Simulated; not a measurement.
CH4BrFSn (`[CH3][SnH]([F])[Br]`). Charge 0, multiplicity 1. Sn: def2 effective core potential.

Z-matrix (Å, degrees):
```
C
Sn 1 2.115
H 1 1.089 2 108.1
H 1 1.090 2 109.4 3 119.6
H 1 1.089 2 109.8 3 -119.6
F 2 1.920 1 105.6 3 -57.3
Br 2 2.469 1 109.6 3 55.3
H 2 1.700 1 121.8 3 -176.7
```

Problem. List the harmonic frequencies (cm⁻¹, unscaled) at PBE0-D4/def2-TZVP. (An estimate is asked.)

Solution. The calculation gave: 63, 109, 135, 151, 263, 533, 552, 565, 621, 781, 791, 1229, 1444, 1447, 1970, 3075, 3178, 3183.

Problem. Is this a minimum?

Solution. Yes, all 18 modes are real.

Problem. Give the ideal-gas thermochemistry at 298.15 K and 1 bar (rigid rotor, harmonic oscillator; point group C1, symmetry number 1).

Solution. Zero-point energy 120.2 kJ/mol; H(298) − E = 141.2 kJ/mol; entropy 368.6 J/(mol·K), of which translation 176.9, rotation 119.0, vibration 72.8; G(298) − E = 31.2 kJ/mol. Modes under 100 cm⁻¹ are hindered rotations or soft bends, so the harmonic entropy is rough.

Problem. And at 400, 500, 600, 800 and 1000 K?

Solution. 
```csv
T (K),H − E (kJ/mol),S (J/mol/K),G − E (kJ/mol)
400,151.9,399.5,-7.9
500,163.5,425.4,-49.2
600,176.0,448.1,-92.9
800,203.0,486.9,-186.5
1000,232.0,519.2,-287.2
```

Wall times of runs on this molecule (8 atoms): PBE0-D4/def2-TZVP relaxation, 27 s; PBE0-D4/def2-TZVP vibrational analysis, 2.2 min. They ran on 4 threads (processor not recorded). The program was a development build.
